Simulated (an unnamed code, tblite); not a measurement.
Cost and result up the ladder for [Co(CNH)6]2+ (C₆H₆CoN₆²⁺) (19 atoms). Total charge 2; doublet. Geometry: r2SCAN-D4/def2-SVP.

```
atom    x (Å)    y (Å)    z (Å)
 Co1  -0.0006   0.0013   0.0009
  C2  -0.9292  -0.6537   1.5031
  N3  -1.5026  -1.0566   2.4297
  H4  -2.0032  -1.4084   3.2386
  C5   0.9291   0.6575  -1.5001
  N6   1.5033   1.0626  -2.4253
  H7   2.0042   1.4163  -3.2332
  C8  -0.3793  -1.5924  -0.9289
  N9  -0.6133  -2.5753  -1.5024
 H10  -0.8177  -3.4334  -2.0029
 C11   0.3789   1.5945   0.9316
 N12   0.6130   2.5768   1.5059
 H13   0.8173   3.4346   2.0071
 C14   1.8532  -0.8837   0.7593
 N15   2.8392  -1.3554   1.1581
 H16   3.6992  -1.7664   1.5066
 C17  -1.8528   0.8831  -0.7596
 N18  -2.8392   1.3468  -1.1668
 H19  -3.6994   1.7520  -1.5215
```

The unnamed code on 2 threads of AMD EPYC 7R13 on a shared host and a share (18 GiB) of an NVIDIA H100 80GB HBM3; xTB runs through tblite. Times are rough, summed over both states, and most runs start from the orbitals of an earlier one. ωB97M-V/def2-TZVP serves as the yardstick here, not as an exact answer. Differences are given only for rows in sets of like size (and for xTB, whose basis is part of the method), since another set adds its own error. The other state is a quartet at its own geometry.

The xTB rows come from tblite. Correlated methods freeze 17 core orbitals; core or outer-core shells of Co are correlated, in sets that lack core-valence functions. The rows differ in basis, and correlated rows in double-zeta sets carry the largest basis error. Single mean-field runs in def2-TZVP are fitted with def2-universal-jkfit.

Second-order perturbation terms are unreliable where d shells bring near-degenerate states, and here MP2/def2-TZVP lies more than 0.4 eV from the median of the functionals without such a term.

Correlated methods converge slowly with the basis, most of all in double-zeta sets (MP2 moves by 0.52 eV from def2-SVP to def2-TZVP here).

xTB has no spin-polarisation term.

| level | functions | wall time | quartet − doublet (eV) | difference from ωB97M-V/def2-TZVP (eV) |
| --- | --- | --- | --- | --- |
| GFN1-xTB | 69 | – | 2.62 | 2.12 |
| GFN2-xTB | 63 | – | 2.36 | 1.86 |
| PBE-D4/def2-TZVP (with forces) | 453 | 6.9 s | 1.94 | 1.45 |
| BLYP-D4/def2-TZVP | 453 | 7.2 s | 1.66 | 1.16 |
| PBE0-D4/def2-TZVP (with forces) | 453 | 8.4 s | 0.73 | 0.23 |
| MP2/def2-TZVP | 453 | 8.7 s | 0.61 | 0.12 |
| r2SCAN-D4/def2-TZVP | 453 | 9.9 s | 1.37 | 0.87 |
| RPA@PBE/def2-TZVP | 453 | 13 s | 0.61 | 0.11 |
| ωB97X-V/def2-TZVP | 453 | 14 s | 0.61 | 0.12 |
| ωB97M-V/def2-TZVP | 453 | 15 s | 0.50 | 0.00 |
| CCSD(T)/def2-SVP | 229 | 50 s | 0.31 | – |
